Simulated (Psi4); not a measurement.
Here is a job for Psi4.
```
memory 2 GB

molecule {
1 1
  Si    1.62280007    0.32618067   -0.17623239
  C     0.09040904   -0.65242915   -0.48398926
  Si   -1.58603778   -0.01079741    0.38995430
  H     2.51182402    0.05970320    0.94661269
  H     2.00416292    1.46640307   -0.99879399
  H    -0.13260622   -0.69193655   -1.55384696
  H     0.22063429   -1.68534582   -0.14905943
  H    -2.60247708   -0.97497741   -0.00818832
  H    -1.78291980    1.33434507   -0.14118041
  H    -1.27574459   -0.00898211    1.81628538
}

set basis 3-21g
set freeze_core true

energy('ccsd(t)')
print_variables()
```

### Question
What does this run give for the coupled-cluster correlation energy (without the perturbative part), nuclear repulsion energy, number of basis functions, MP2 correlation energy, total energy?

### Answer

```
Quantity                                                                   Value
------------------------------------------------------------------  ------------
coupled-cluster correlation energy (without the perturbative part)    -0.2360 Eh
nuclear repulsion energy                                             139.7664 Eh
number of basis functions                                                     49
MP2 correlation energy                                                -0.1932 Eh
total energy                                                        -616.4626 Eh
```
